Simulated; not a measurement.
C2H6Si (SMILES C[Si]C), singlet, at a GFN2-xTB geometry; the program with PBE/def2-SVP.

This input is right and runs as meant.

Here is a job for the program.
Input:
```yaml
crystal:
  periodic: [false, false, false]
  atoms:
    - {symbol: Si, position_ang: [-0.25781853, 0.11561357, 0.69927516]}
    - {symbol: C, position_ang: [0.74714689, 1.26727629, -0.47256628]}
    - {symbol: H, position_ang: [0.92573921, 2.24312512, -0.02482989]}
    - {symbol: H, position_ang: [0.22513318, 1.43369211, -1.41547096]}
    - {symbol: H, position_ang: [1.72091760, 0.83786826, -0.71036843]}
    - {symbol: C, position_ang: [-0.40578857, -1.42035160, -0.45329187]}
    - {symbol: H, position_ang: [0.57448304, -1.79226401, -0.75330936]}
    - {symbol: H, position_ang: [-0.95623279, -1.18077588, -1.36366825]}
    - {symbol: H, position_ang: [-0.92873070, -2.24178365, 0.03294363]}
basis:
  gaussian:
    orbitals: def2-SVP
hamiltonian:
  xc: pbe
```

It converges to -368.84143 Eh.

Edit:
```diff
   atoms:
-    - {symbol: Si, position_ang: [-0.25781853, 0.11561357, 0.69927516]}
+    - {symbol: Si, position: [-0.25781853, 0.11561357, 0.69927516]}
```

Problem. Predict the outcome of the edited job.

Solution. position was typed without its unit. The program stops before any SCF cycle: `Error: invalid value for 'crystal.atoms': an atom of a molecule in open space has symbol and position_ang alone`.

Edit:
```diff
   xc: pbe
+accuracy: tight
```

Problem. Predict the outcome of the edited job.

Solution. accuracy has a value that isn't offered. The program stops before any SCF cycle: `Error: YAML parse error: error: line 18 column 1: unknown variant 'tight', expected one of low, medium, high`.

Edit:
```diff
   xc: pbe
+magnetization: {spin_polarized: true, initial_magnetization: 1}
```

Problem. Predict the outcome of the edited job.

Solution. initial_magnetization was given the multiplicity, not the unpaired electrons. The program stops before any SCF cycle: `Error: a molecule whose nuclei and cores have a total charge of 32 cannot have a net charge of 0 together with 1 unpaired electrons`.

Edit:
```diff
   xc: pbe
+total_charge: 0.5
```

Problem. Predict the outcome of the edited job.

Solution. The charge isn't a whole number. The program stops before any SCF cycle: `Error: invalid value for 'total_charge': a molecule in open space takes a whole number`.
